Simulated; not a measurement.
Mulliken charges of CH5AlN2, SMILES `C=[N][AlH][NH2]` from r2SCAN/def2-TZVPP (PBE0-D4/def2-TZVP geometry).

| atom | x (Å) | y (Å) | z (Å) | charge (e) |
| --- | --- | --- | --- | --- |
| C1 | -0.061 | 2.007 | -0.791 | 0.060 |
| N2 | 0.228 | 0.891 | -0.331 | -0.357 |
| Al3 | 0.678 | -0.670 | 0.324 | 0.519 |
| N4 | -0.582 | -1.861 | 0.659 | -0.484 |
| H5 | -0.287 | 2.876 | -0.150 | 0.059 |
| H6 | -0.113 | 2.211 | -1.874 | 0.059 |
| H7 | 2.195 | -0.990 | 0.603 | -0.152 |
| H8 | -1.569 | -1.733 | 0.509 | 0.147 |
| H9 | -0.400 | -2.777 | 1.034 | 0.148 |

Problem. By hand: the dipole of these point charges (1 e Å = 4.8032 D).

Solution. Σ q r = (-0.099, 0.140, -0.063) e Å, of length 0.183 e Å = 0.88 D.

Problem. How does the dipole of the full density compare? (An estimate is asked.)

Solution. Computed: (-0.257, 0.066, -0.050) e Å, 1.30 D; the point charges give 0.68 times that, at 40° from its direction.

Point charges leave out the atoms' own dipoles, such as those of lone pairs, and Mulliken's split depends on the basis, so the two needn't agree.

Wall-clock times of runs on this molecule (9 atoms): PBE0-D4/def2-TZVPP single point, 2.9 s; PBE0-D4/def2-TZVP relaxation, 24 s; PBE0-D4/def2-TZVP vibrational analysis, 2 min. They ran on 2 threads of Arm Neoverse V1. The hosts were shared, and the program was a development build.
